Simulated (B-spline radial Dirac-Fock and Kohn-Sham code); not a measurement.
These are calculated numbers from an atomic code on a B-spline grid; the model is one-electron (LDA, Dirac) transition rates at Dirac-Fock energies. Free neutral atoms.

Q: Order these holes by natural width, smallest first.
A. Ds L2 (2p1/2)
B. Ho M5 (3d5/2)
C. I M5 (3d5/2)
D. Lv M4 (3d3/2)
E. Cf K (1s)

A: C (0.613 eV), B (1.24 eV), D (7.34 eV), A (17.6 eV), E (119 eV).
